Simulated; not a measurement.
Reaction (isomerisation): `CB[SiH](O)Cl` → `CB(Cl)O[SiH3]`

Program: an electronic-structure code. Geometries: PBE0-D4/def2-TZVP. ΔE: electronic, gas phase. CCSD(T)/CBS adds triple-zeta CCSD(T) − MP2 to the extrapolated MP2 energy (def2 sets, frozen cores). Functionals use def2-TZVPP. One conformer a species, not always the lowest.

```tsv
species	PBE0-D4 energy (Eh)
`CB[SiH](O)Cl`	-891.21296
`CB(Cl)O[SiH3]`	-891.26944
```

(1) Work out ΔE.

Largest T1 diagnostic among the species: 0.012.

Results:

(1) ΔE = (-891.26944) − (-891.21296) = -0.05648 Eh = -1.54 eV. CCSD(T)/CBS gives -1.61 eV.

In def2-TZVPP, CCSD(T) changes the Hartree–Fock value by +0.07 eV (the triples alone add −0.00 eV) and MP2 changes it by +0.04 eV. From PBE to PBE0 (25 % exact exchange), in def2-TZVPP and without D4, ΔE moves by −0.04 eV.

Wall times of runs on species here: CCSD(T)/def2-TZVPP single point (2 runs), 2.9 to 3 min each. They ran on 4 threads of Arm Neoverse V1 (where recorded). Some shared hosts; development build.
